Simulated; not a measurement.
PBE against PBE0 for Ge2H6O2 (SMILES [OH][GeH2][O][GeH3]), multiplicity 1. Each level is taken at its own relaxed geometries (where no basis is named, def2-TZVP; DFT functionals carry a dispersion term only where D3 is named).

The structure compared is the lowest at PBE0 among those that both levels reach and that pass the checks made (modes over 15 cm⁻¹, clear bonding, no singlet with degenerate open orbitals and, where defined, T1 under 0.022 for singlets or 0.03 for open shells and <S²> within 0.1 of the pure value). Its geometry at PBE0:

```xyz
10

O      2.0979    -0.1770     0.3984
Ge     0.8421    -1.0648    -0.4914
O     -0.7501    -0.5938     0.1072
Ge    -1.4351     1.0458     0.1947
H      2.1633    -0.4447     1.3179
H      1.0339    -0.6211    -1.9468
H      0.9402    -2.5758    -0.2360
H     -2.9577     0.8633     0.1276
H     -0.9200     1.8758    -0.9968
H     -1.0144     1.6925     1.5250
```
Charge 0, spin multiplicity 1.

```
quantity                                                                                              PBE   PBE0  PBE − PBE0
--------------------------------------------------------------------------------------------------  -----  -----  ----------
lost O–H; formed O–H (bonds: 5 Ge–H, 3 Ge–O, 1 H–O) (C1) above [OH][GeH2][O][GeH3] (C1) (kcal/mol)   40.4   46.1        -5.8
mean Ge–H bond (Å)                                                                                  1.548  1.537      +0.011
mean O–Ge bond (Å)                                                                                  1.799  1.774      +0.026
mean O–H bond (Å)                                                                                   0.972  0.960      +0.012
highest mode (cm⁻¹)                                                                                  3727   3896        -169
harmonic zero-point energy (kcal/mol)                                                               34.66  36.07       -1.42
```

Energy differences are electronic, without zero-point terms. The ab initio and DFT runs are restricted. Only some starts were tried; other isomers or loose complexes may lie lower. Modes are matched by rank, not by symmetry. 

PBE0 is itself an approximate functional, so these are differences between two approximations. Differences are taken before rounding.
Bonds are judged by distance (1.2 times the sum of covalent radii, 1.32 for bridging hydrogen, 1.5 where pieces are held stiffly; atoms across a flat four-ring of two O, N, S or halogen bridges, and doubly bridged s-block atoms, are not joined).
